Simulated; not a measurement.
Isolated molecules relaxed with PBE0-D4/def2-TZVP; ΔE leaves out vibrations. CCSD(T)/CBS adds triple-zeta CCSD(T) − MP2 to the extrapolated MP2 energy (def2 sets, frozen cores). This one scheme is used for every species. Functionals use def2-TZVPP. B3LYP here is the variant with VWN-RPA as its local correlation; programs differ in this. HSE06 is defined as in plane-wave codes. Elements past krypton have def2 core potentials. For In outer-core shells are correlated without core-valence functions, which leaves a few kJ/mol of doubt a bond. One conformer a species, not always the lowest.

Reaction (ligand exchange at the In–C bond): `C[O][In]([CH3])[NH2]` + NH₃ → `C[O][In]([NH2])[NH2]` + CH₄

```
             level  ΔE (kcal/mol)  difference from CCSD(T)/CBS
       LDA (SPW92)           -3.0                          1.5
            PBE-D4           -3.8                          0.7
         revPBE-D4           -4.2                          0.3
           BLYP-D4           -4.9                         -0.4
         r2SCAN-D4           -4.5                          0.0
            B97M-V           -4.9                         -0.4
          B3LYP-D4           -4.5                          0.0
        r2SCANh-D4           -4.3                          0.2
        r2SCAN0-D4           -4.0                          0.5
          HSE06-D4           -3.6                          0.9
          BHLYP-D4           -4.5                          0.0
      CAM-B3LYP-D4           -4.7                         -0.2
           ωB97X-V           -4.5                          0.0
           ωB97M-V           -3.8                          0.7
            B2PLYP           -4.8                         -0.3
          PBE-QIDH           -3.9                          0.6
               PBE           -3.9                          0.6
            revPBE           -4.3                          0.2
              BLYP           -5.1                         -0.6
            r2SCAN           -4.6                         -0.1
             B3LYP           -4.7                         -0.2
           r2SCANh           -4.3                          0.2
           r2SCAN0           -4.0                          0.5
             HSE06           -3.7                          0.8
             BHLYP           -4.7                         -0.2
         CAM-B3LYP           -4.8                         -0.3
RPA@PBE/def2-TZVPP           -4.3                          0.2
       HF/def2-SVP           -5.1                         -0.6
      MP2/def2-SVP           -6.3                         -1.8
     CCSD/def2-SVP           -5.6                         -1.1
  CCSD(T)/def2-SVP           -5.7                         -1.2
    MP2/def2-TZVPP           -4.1                          0.4
SCS-MP2/def2-TZVPP           -4.8                         -0.3
CCSD(T)/def2-TZVPP           -4.1                          0.4
     HF/def2-QZVPP           -5.6                         -1.1
    MP2/def2-QZVPP           -4.3                          0.2
SCS-MP2/def2-QZVPP           -5.0                         -0.5
      HF/CBS(def2)           -5.6                         -1.1
     MP2/CBS(def2)           -4.4                          0.1
    CCSD/CBS(def2)           -4.4                          0.1
       CCSD(T)/CBS           -4.5                            0
```

Largest T1 diagnostic among the species: 0.015.

In def2-TZVPP, CCSD(T) changes the Hartree–Fock value by +1.5 kcal/mol (the triples alone add −0.1 kcal/mol) and MP2 changes it by +1.5 kcal/mol. Leaving LDA and LC-ωPBE aside and taking each functional with its dispersion term where it has one, the values spread over 1.4 kcal/mol, from B97M-V to PBE0-D4. LDA lies +0.9 kcal/mol from PBE without D4. At CCSD(T), def2-SVP lies −1.2 kcal/mol from the extrapolated value and def2-TZVPP +0.3 kcal/mol.

CCSD(T)/CBS has its own doubt, a few kJ/mol and more with outer-core shells, so smaller differences from it don't rank the levels.

Wall-clock times of runs on species here (4 to 13 atoms): BLYP-D4/def2-TZVPP single point (4 runs), 0.25 to 5.5 s each on 2 to 4 threads, plus one NVIDIA H100 GPU for one of the runs; BHLYP-D4/def2-TZVPP single point (4 runs), 0.25 to 8.5 s each on 2 to 4 threads, plus one NVIDIA H100 GPU for one of the runs; B3LYP-D4/def2-TZVPP single point (4 runs), 0.4 to 29 s each on 2 to 4 threads, plus one NVIDIA H100 GPU for one of the runs; wB97M-V/def2-TZVPP single point (4 runs), 0.9 to 14 s each on 2 to 4 threads, plus one NVIDIA H100 GPU for one of the runs; CCSD(T)/def2-QZVPP single point (2 runs), 4.8 to 10 s each on 2 threads; PBE0-D4/def2-TZVP vibrational analysis (4 runs), 1.7 s to 3.6 min each on 2 to 4 threads, plus one NVIDIA H100 GPU for one of the runs. They ran on AMD EPYC 7R13 or Arm Neoverse V1 (where recorded). Some hosts and some GPUs were shared, and the program was a development build.
